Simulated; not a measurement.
Reactions of `CC(C)(C)N[Si](Cl)(Cl)Cl`.

Computed with an electronic-structure code on PBE0-D4/def2-TZVP structures; ΔE is electronic, products minus reactants. CCSD(T)/CBS adds triple-zeta CCSD(T) − MP2 to the extrapolated MP2 energy (def2 sets, frozen cores). This one scheme is used for every species. For Br, Ge, Mg outer-core shells are correlated without core-valence functions, which leaves a few kJ/mol of doubt a bond. Scalar relativity is left out up to krypton. One conformer a species, not always the lowest.

Order these by ΔE at CCSD(T)/CBS, lowest first. (An estimate is asked.)
A. `CC(C)(C)N[Si](Cl)(Cl)Cl` + `[OH][Mg][Br]` → `C[O][Mg][Br]` + `CC(C)N[Si](Cl)(Cl)Cl`
B. `CC(C)(C)N[Si](Cl)(Cl)Cl` + CH₃NH₂ → `CN[Si](Cl)(Cl)Cl` + `CC(C)(C)N`
C. `CC(C)(C)N[Si](Cl)(Cl)Cl` + CH₃SH → `CS[Si](Cl)(Cl)Cl` + `CC(C)(C)N`
D. `CC(C)(C)N[Si](Cl)(Cl)Cl` + `S[CH2][GeH3]` → `[CH3][GeH2][CH2]S` + `CC(C)N[Si](Cl)(Cl)Cl`

D (-6.2 kcal/mol), B (-0.5 kcal/mol), C (+1.8 kcal/mol), A (+16.2 kcal/mol).

Largest T1 diagnostic: 0.011, for `S[CH2][GeH3]`.

Wall times of runs on species here: PBE0-D4/def2-TZVP vibrational analysis (9 runs), 7.5 s to 5.1 min each. They ran on 2 to 8 threads of various AMD EPYC, Arm Neoverse and Intel Xeon processors (where recorded), plus one NVIDIA H100 GPU for one of the runs. Some shared hosts and GPUs; development build.
